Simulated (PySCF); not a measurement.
Order these species by their calculated properties.

All species are isolated and taken at one optimised geometry, non-relativistic unless stated; the electronic structure was computed with PySCF and density fitting.

The conformers computed, where there is a choice (atom-mapped SMILES and torsion angles):
- `[CH3:1][CH2:2][PH2+:3][CH2:4][S:5][CH3:6]`: C1–C2–P3–C4 173°, C2–P3–C4–S5 -65°, P3–C4–S5–C6 -95°
- `[CH3:1]/[CH:2]=[C:3](/[CH3:4])[CH2:5][C:6](=[O:7])[OH:8]`: C2–C3–C5–C6 94°, C3–C5–C6–O7 78°, H–O8–C6–C5 177°
- `[O:1]=[S:2](=[O:3])([OH:4])[CH:5]1[CH2:6][SiH2:7][CH2:8]1`: O1–S2–C5–C6 57°, H–O4–S2–O1 -125°
- `[CH2:1]=[C:2]([CH2:3][O:4][CH3:5])[C:6]([CH3:7])=[O:8]`: C1–C2–C3–O4 24°, C2–C3–O4–C5 76°, C1–C2–C6–C7 16°
- `[CH3:1][C:2]([CH3:3])=[C:4]([CH3:5])[C:6](=[O:7])[OH:8]`: C2–C4–C6–O7 13°, H–O8–C6–C4 180°
- `[CH2:1]=[CH:2]/[C:3](=[N:4]\[NH2:5])[C:6]([F:7])([F:8])[F:9]`: C1–C2–C3–N4 178°, C2–C3–C6–F7 61°, H–N5–N4–C3 -12°, H–N5–N4–C3 -169°
- `[CH2:1]=[CH:2][C:3](=[O:4])[O:5][CH2:6][CH2:7][CH3:8]`: C1–C2–C3–O4 0°, C2–C3–O5–C6 179°, C3–O5–C6–C7 -107°, O5–C6–C7–C8 66°

The conformers of `O[SiH2]N1CC[SiH2]C1`, `FC(F)(F)C1=NNCC1` and `OC[C@@H]1C[C@@H]2O[C@@H]2C1` aren't listed.

Question: Rank by electronic spatial extent ⟨r²⟩ about the centre of nuclear charge, lowest first (PBE0/def2-SVPD at GFN2-xTB geometries).
A. `C/C=C(/C)CC(=O)O`
B. `S(C)C[PH2+]CC`
C. `C=C(COC)C(C)=O`
D. `O=S(C1C[SiH2]C1)(O)=O`
E. `O=C1OCC=C1[SiH3]`

Answer: E (919 bohr²), A (1061 bohr²), C (1158 bohr²), D (1179 bohr²), B (1235 bohr²).

Question: Rank by HOMO–LUMO gap, highest first (wB97X-D/def2-SVPD at GFN2-xTB geometries).
A. `CC(C)=C(C)C(=O)O`
B. `FC(F)(F)C1=NNCC1`
C. `O[SiH2]N1CC[SiH2]C1`
D. `C=C/C(=N\N)C(F)(F)F`
E. `C=CC(=O)OCCC`

Answer: E (10.50 eV), C (10.04 eV), B (9.76 eV), A (9.63 eV), D (8.84 eV).

Question: Rank by lowest triplet excitation (Tamm–Dancoff), lowest first (TDA wB97X-D/def2-SVPD at GFN2-xTB geometries).
A. `C=C/C(=N\N)C(F)(F)F`
B. `C=CC(=O)OCCC`
C. `CC(C)=C(C)C(=O)O`
D. `OC[C@@H]1C[C@@H]2O[C@@H]2C1`
E. `O[SiH2]N1CC[SiH2]C1`

Answer: A (2.97 eV), C (3.55 eV), B (4.03 eV), E (5.86 eV), D (6.93 eV).

Question: Rank by static isotropic polarisability, highest first (wB97X-D/def2-SVPD at GFN2-xTB geometries).
A. `OC[C@@H]1C[C@@H]2O[C@@H]2C1`
B. `CC(C)=C(C)C(=O)O`
C. `O[SiH2]N1CC[SiH2]C1`
D. `FC(F)(F)C1=NNCC1`

Answer: C (96.0 au), B (81.5 au), A (72.5 au), D (63.8 au).

Question: Rank by lowest singlet excitation, highest first (TDDFT wB97X-D/def2-SVPD at GFN2-xTB geometries).
A. `C=C/C(=N\N)C(F)(F)F`
B. `OC[C@@H]1C[C@@H]2O[C@@H]2C1`
C. `O[SiH2]N1CC[SiH2]C1`
D. `FC(F)(F)C1=NNCC1`
E. `C(C)(=C(C(=O)O)C)C`

Answer: B (7.17 eV), C (5.99 eV), D (5.48 eV), A (5.18 eV), E (5.00 eV).

Question: Rank by dipole moment, lowest first (PBE0/def2-SVPD at GFN2-xTB geometries).
A. `O=C1OCC=C1[SiH3]`
B. `C=C(COC)C(C)=O`
C. `O=S(=O)(O)C1C[SiH2]C1`
D. `C(O)(=O)C/C(=C\C)C`

Answer: D (1.76 D), B (2.67 D), C (3.19 D), A (4.86 D).

Question: By how much do the two ends of that ranking differ?

Answer: By 3.10 D, between `O=C1OCC=C1[SiH3]` and `C/C=C(/C)CC(=O)O`.

Wall time of the runs: TDDFT wB97X-D/def2-SVPD (6 runs, 14 to 18 atoms), 49 s to 2.1 min each; TDDFT PBE0/def2-SVPD (5 runs, 13 to 18 atoms), 40 s to 1.9 min each. They ran on one thread of various Arm Neoverse processors (where recorded). The times give a sense of scale, and aren't a controlled comparison. Some hosts were shared with other jobs.
